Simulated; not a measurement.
Input:

```yaml
crystal:
  periodic: [false, false, false]
  atoms:
    - { symbol: Ge, position_ang: [0.182228, 0.0, 0.22789] }
    - { symbol: H, position_ang: [0.184476, 0.0, 1.765997] }
    - { symbol: F, position_ang: [1.845186, 0.0, -0.345242] }
    - { symbol: Cl, position_ang: [-0.763546, 1.775847, -0.581873] }
    - { symbol: Cl, position_ang: [-0.763546, -1.775847, -0.581873] }
basis:
  gaussian: { orbitals: def2-mTZVP }
hamiltonian:
  xc: blyp
  dispersion: d4
neb:
  order_check: false
  images: 6
  f_tol: 0.05
  max_iterations: 60
  climbing: false
  final_atoms:
    - { symbol: Ge, position_ang: [-1.08510598, 0.00230888, 0.26534842] }
    - { symbol: H, position_ang: [1.92379666, -0.00537858, 1.69634359] }
    - { symbol: F, position_ang: [1.58317485, 0.00349119, 0.81473321] }
    - { symbol: Cl, position_ang: [-0.8667903, 1.73967799, -1.14855964] }
    - { symbol: Cl, position_ang: [-0.87027723, -1.74009948, -1.14296658] }
  initial_path:
    images:
      - { positions_ang: [[0.182228, 0.0, 0.22789], [0.184476, 0.0, 1.765997], [1.845186, 0.0, -0.345242], [-0.763546, 1.775847, -0.581873], [-0.763546, -1.775847, -0.581873]] }
      - { positions_ang: [[0.13005452, 0.0, 0.16293198], [0.40889196, 0.0, 1.67766869], [1.83598385, 0.0, -0.10464748], [-0.84506617, 1.78603357, -0.6255271], [-0.84506617, -1.78603357, -0.6255271]] }
      - { positions_ang: [[0.07788105, 0.0, 0.09797397], [0.63330792, 0.0, 1.58934039], [1.82678171, 0.0, 0.13594703], [-0.92658634, 1.79622014, -0.66918119], [-0.92658634, -1.79622014, -0.66918119]] }
      - { positions_ang: [[0.02570757, 0.0, 0.03301595], [0.85772388, 0.0, 1.50101208], [1.81757956, 0.0, 0.37654155], [-1.0081065, 1.80640671, -0.71283529], [-1.0081065, -1.80640671, -0.71283529]] }
      - { positions_ang: [[-0.15534014, 0.00032984, 0.03836715], [1.10619826, -0.00076837, 1.49106159], [1.78014939, 0.00049874, 0.54225229], [-1.02285569, 1.80123971, -0.79379052], [-1.02335382, -1.80129993, -0.79299152]] }
      - { positions_ang: [[-0.46526209, 0.00098952, 0.11402758], [1.37873106, -0.0023051, 1.55948892], [1.71449121, 0.00149622, 0.63307926], [-0.97083389, 1.78071914, -0.9120469], [-0.97232829, -1.78089978, -0.90964987]] }
      - { positions_ang: [[-0.77518404, 0.0016492, 0.189688], [1.65126386, -0.00384184, 1.62791626], [1.64883303, 0.00249371, 0.72390624], [-0.9188121, 1.76019856, -1.03030327], [-0.92130276, -1.76049963, -1.02630822]] }
      - { positions_ang: [[-1.08510598, 0.00230888, 0.26534842], [1.92379666, -0.00537858, 1.69634359], [1.58317485, 0.00349119, 0.81473321], [-0.8667903, 1.73967799, -1.14855964], [-0.87027723, -1.74009948, -1.14296658]] }
```

Launched with:

```bash
$ dft run input.yaml --threads 4 --pin off --max-ram 5120MiB --backend cpu --events-out ev --progress --plain --runs-dir out
```

Hardware: 4 threads of Arm Neoverse V2, with other jobs on the host.

Problem. Roughly how long does this run take, and how much memory?

Solution. 32 s, with a peak of 0.15 GiB, for 6 band iterations.
